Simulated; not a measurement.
Consider the formal exchange of groups at a C–Ge bond: `N[CH2][GeH]([OH])[F]` + `[CH3][ZnH]` → `NC[CH2][ZnH]` + `[OH][GeH2][F]`.

Isolated molecules relaxed with PBE0-D4/def2-TZVP; ΔE leaves out vibrations. CCSD(T)/CBS is the MP2 limit (def2-TZVPP, def2-QZVPP) plus CCSD(T) − MP2 in def2-TZVPP, frozen cores. Functionals use def2-TZVPP. For Ge outer-core shells are correlated without core-valence functions, which leaves a few kJ/mol of doubt a bond. Scalar relativity is left out up to krypton. Each species was taken in one conformer, which may not be the lowest. Close contacts that the SMILES don't draw, and that count in the energies: Zn···N 2.48 Å in `NC[CH2][ZnH]`.

Question: Is it downhill or uphill in electronic energy at CCSD(T)/CBS, and by how much? (Best estimate.)

Answer: Computed: Uphill: ΔE = +0.23 eV.

Question: What do these levels give: B2PLYP, CCSD(T)/def2-TZVPP, HF/def2-QZVPP, SCS-MP2/def2-QZVPP, MP2/CBS(def2), CCSD/CBS(def2)? (Estimate.)

Answer: the program gave: B2PLYP 0.24, CCSD(T)/def2-TZVPP 0.20, HF/def2-QZVPP 0.21, SCS-MP2/def2-QZVPP 0.22, MP2/CBS(def2) 0.26, CCSD/CBS(def2) 0.25 eV.

Largest T1 diagnostic among the species: 0.014.

Wall-clock times of runs on species here: CCSD(T)/def2-TZVPP single point (2 runs), 2.6 s to 5.4 min each. They ran on 2 to 4 threads of AMD EPYC 7R13 or Arm Neoverse V1, plus one NVIDIA H100 GPU for one of the runs. Shared hosts and GPUs; development build.
